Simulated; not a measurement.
Consider the ligand exchange at the Si–Se bond: `C[SiH](N)[SeH]` + `O[SiH3]` → `C[SiH](N)O[SiH3]` + H₂Se.

Computed with an electronic-structure code on PBE0-D4/def2-TZVP structures; ΔE is electronic, products minus reactants. CCSD(T)/CBS is the MP2 limit (def2-TZVPP, def2-QZVPP) plus CCSD(T) − MP2 in def2-TZVPP, frozen cores. DFT in def2-TZVPP. For Se outer-core shells are correlated without core-valence functions, which leaves a few kJ/mol of doubt a bond. Scalar relativity is left out up to krypton. Each species was taken in one conformer, which may not be the lowest.

CCSD(T)/CBS gives -59.6 kJ/mol.

Problem. Another level gave -59.1 kJ/mol. Which?
A. PBE-D4/def2-TZVPP
B. HF/def2-TZVPP
C. CCSD(T)/def2-TZVPP
D. r2SCAN/def2-TZVPP

Solution. D. r2SCAN -59.1, HF/def2-TZVPP -77.3, CCSD(T)/def2-TZVPP -64.2, PBE-D4 -48.1 kJ/mol.

Largest T1 diagnostic among the species: 0.011.

From PBE to PBE0 (25 % exact exchange), in def2-TZVPP and without D4, ΔE moves by −3.9 kJ/mol. In def2-TZVPP, CCSD(T) changes the Hartree–Fock value by +13.1 kJ/mol (the triples alone add +2.5 kJ/mol) and MP2 changes it by +18.5 kJ/mol.

CCSD(T)/CBS has its own doubt, a few kJ/mol and more with outer-core shells, so smaller differences from it don't rank the levels.

Wall times of runs on species here: PBE0-D4/def2-TZVP relaxation (4 runs), 3.7 s to 1.7 min each. They ran on 2 to 4 threads of AMD EPYC 7R13 or Arm Neoverse V2 (where recorded), plus one NVIDIA H100 GPU for one of the runs. Some shared hosts and GPUs; development build.
